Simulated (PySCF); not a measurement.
**Orbital energies and ionisation energy**

Species: C5H8O2Si.
Cartesian coordinates in Å at the PBE0-D3(BJ)/def2-SVP level; atoms count from 1:
```xyz
16
C5H8O2Si angstrom
C      3.326    0.720    0.431
C      2.148   -0.106    0.224
C      1.163   -0.790    0.057
C     -0.011   -1.621   -0.162
C     -1.288   -0.867   -0.474
O     -2.106   -1.244   -1.274
O     -1.456    0.239    0.248
Si    -2.888    1.147   -0.038
H      3.951    0.324    1.247
H      3.043    1.751    0.696
H      3.947    0.764   -0.477
H     -0.222   -2.221    0.743
H      0.145   -2.336   -0.982
H     -4.085    0.338    0.312
H     -2.743    2.293    0.896
H     -2.928    1.616   -1.447
```

Level: CAM-B3LYP/def2-SVPD (PySCF). Frontier orbitals with their largest atomic shares (Löwdin; up to four atoms above 4 %):

```json
{"orbital": "HOMO−3", "ε (eV)": "-10.74", "main atoms": "O7 34 %, O6 22 %, Si8 16 %, H14 11 %"}
{"orbital": "HOMO−2", "ε (eV)": "-10.17", "main atoms": "O6 60 %, O7 10 %, C3 8 %, C5 6 %"}
{"orbital": "HOMO−1", "ε (eV)": "-8.86", "main atoms": "C3 37 %, C2 37 %, C1 8 %, C4 7 %"}
{"orbital": "HOMO", "ε (eV)": "-8.78", "main atoms": "?"}
{"orbital": "LUMO", "ε (eV)": "0.80", "main atoms": "Si8 17 %, C5 17 %, O6 10 %, O7 10 %"}
{"orbital": "LUMO+1", "ε (eV)": "1.00", "main atoms": "C5 24 %, Si8 18 %, O6 17 %, O7 12 %"}
{"orbital": "LUMO+2", "ε (eV)": "1.22", "main atoms": "Si8 44 %, H14 10 %, H15 9 %, H16 7 %"}
```

Question: What vertical ionisation energy does ΔSCF give, and how far is −ε(HOMO) from it?

Answer: ΔSCF: 9.62 eV (928 kJ/mol; threshold wavelength 129 nm); ⟨S²⟩ of the doublet left behind is 0.755, against 0.75 for a pure doublet. −ε(HOMO) is 8.78 eV, 0.84 eV below it. In exact Kohn–Sham theory the two would be equal; CAM-B3LYP (range-separated hybrid) falls short of its own ΔSCF value by 9 %. Holes in the HOMO−1 and HOMO−2 were tried too where these lie within 1.2 eV of the HOMO; the lowest converged state counts.

Question: On which atoms does the HOMO lie?

Answer: C2 (alkyne carbon) 33 %, C3 (alkyne carbon) 33 %, O6 (carbonyl oxygen) 9 %, C1 (propargylic carbon) 7 %, so no atom holds as much as 40 %. The HOMO−1 lies 0.08 eV lower.

Question: With α = 91.6 au, estimate the like-pair dispersion coefficient by London's formula C6 = (3/4)α²I.

Answer: I = 0.3535 Eh, so C6 ≈ 2230 au, a rough estimate.

Question: What kinetic energy would electrons from this vertical process carry with Lyman-α light (10.199 eV)?

Answer: 10.20 − 9.62 = 0.58 eV.

Question: Shift the occupied levels rigidly so that −ε(HOMO) equals the ΔSCF value. What binding energies result?

Answer: The shift is +0.84 eV: HOMO 9.62, HOMO−1 9.70, HOMO−2 11.01, HOMO−3 11.58 eV. A rigid shift is only a rough guide to the deeper ionisations.

Question: How many of the 10 lowest singlet excitations (vertical TDDFT, same level) lie below the ionisation energy?

Answer: All 10; they run from 5.78 to 7.83 eV.

One conformer (not necessarily the lowest) at the PBE0-D3(BJ)/def2-SVP geometry, without solvent, vibrations or thermal averaging.

The run behind these numbers computed excited states and ΔSCF ions as well. On one thread, Arm Neoverse V2 (aarch64) (shared host), this took 3.4 min and 1.3 GiB of memory at its peak.
